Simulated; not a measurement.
Neutral nobelium inside a hard spherical wall (all orbitals vanish at R), configuration held at [Rn] 5f14 7s2 and not refilled when levels cross. All-electron calculation, scalar-relativistic Kohn-Sham, r2SCAN, spin-polarised, spherical densities, finite nucleus; meta-GGA in the generalised Kohn-Sham scheme; Fermi nuclear charge, rms radius 5.9 fm (estimated from 0.836 A^(1/3) + 0.57 fm). Program: a radial shooting solver on a logarithmic mesh with Libxc functionals. Eigenvalues in eV for spin up, with the zero of energy where the potential of the charges vanishes at infinity; a dash marks a level that is unbound or too diffuse for the functional's potential to be trusted. A positive occupied level is held by the wall or, in an anion where self-interaction has pushed it up, behind a barrier. The pressure on the wall is -dE/dV.

R (bohr)  E (hartree)  kinetic (hartree)    e(6s)    e(6p)   e(5f)   e(7s)  e(7p, empty)  e(6d, empty)  pressure (GPa)
free      -36546.0950          45166.662  -65.158  -26.581  -6.046  -4.212        -0.511             -               0
15        -36546.0950          45166.662  -65.157  -26.581  -6.045  -4.212        -0.500         0.027        < 0.0001
12        -36546.0949          45166.664  -65.142  -26.565  -6.029  -4.200        -0.437         0.056         0.00283
10        -36546.0937          45166.678  -65.059  -26.483  -5.948  -4.136        -0.215         0.169          0.0337
8         -36546.0842          45166.754  -64.677  -26.108  -5.572  -3.801         0.657         0.630           0.397
6         -36546.0155          45167.144  -63.327  -24.805  -4.245  -2.193         4.110         2.291            5.17
3.5       -36544.7059          45173.085  -55.044  -17.106   4.407  16.575        35.670        14.441             387

Run times: 7 timed runs behind this needed 0.31 to 0.39 s of wall time each (median 0.36 s), on one thread (processor not recorded).
